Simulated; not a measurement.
Species: C6H11, charge 0, multiplicity 2. It need not be the lowest isomer of its formula. 
Coordinates optimised at B3LYP-D3(BJ)/def2-TZVP:
```
C
H 1 1.0933
H 1 1.0933 2 106.70
C 1 1.5138 2 109.59 3 118.57
C 4 1.3837 1 119.20 2 32.20
H 5 1.0816 4 121.37 1 -2.43
H 5 1.0820 6 117.50 4 179.87
C 4 1.3838 5 121.59 6 179.46
H 8 1.0816 4 121.37 5 -179.45
H 8 1.0820 9 117.49 4 -179.88
C 1 1.5331 2 109.12 3 -117.77
H 11 1.0937 1 108.91 2 -179.57
H 11 1.0937 12 106.17 1 -117.12
C 11 1.5252 12 109.97 13 -118.92
H 14 1.0915 11 111.38 12 58.31
H 14 1.0928 15 107.76 11 -122.11
H 14 1.0928 15 107.76 16 -115.78
```
Charge 0, spin multiplicity 2.

Wanted: atomisation energy (electronic, to ground-state atoms), in kcal/mol. Cores are frozen in the correlated levels unless marked. Open shells are spin-unrestricted. Spin-orbit coupling is left out. Non-relativistic unless marked X2C. The coupled-cluster limit lacks core correlation, which all-electron functionals hold. CBS marks a two-point X^-3 extrapolation of the correlation energy; Hartree-Fock from the larger set. The bracket is a focal-point correction in the basis named.

```tsv
level	program	atomisation energy (kcal/mol)
HF/STO-3G	unnamed code	1551.6
```

Task: Estimate the value at RI-MP2/CBS(cc-pVTZ,cc-pVQZ)+[CCSD(T)-MP2]/cc-pVTZ as computed with an electronic-structure code.

Result: 1649.0 kcal/mol
